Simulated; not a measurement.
The gradient vanishes at this geometry of GaBr2 (point group C2v).

```xyz
3

Ga    -0.5218    -1.2668     0.5432
Br    -0.8931     0.7336    -1.1464
Br     1.4148     0.5333     0.6031
```
Charge 0, spin multiplicity 2.

Task: Minimum or saddle, according to PBE/def2-TZVP, unrestricted?

Result: Minimum. Harmonic wavenumbers (cm⁻¹): 123, 133, 197. Another start of this set ends 20.5 kcal/mol lower at this level (same bonds; that end against this one: Br–Ga 2.34 against 2.64 Å; sorted bond angles differing by up to 55°, perhaps another electronic state; C2v). At this point <S²> = 0.75.
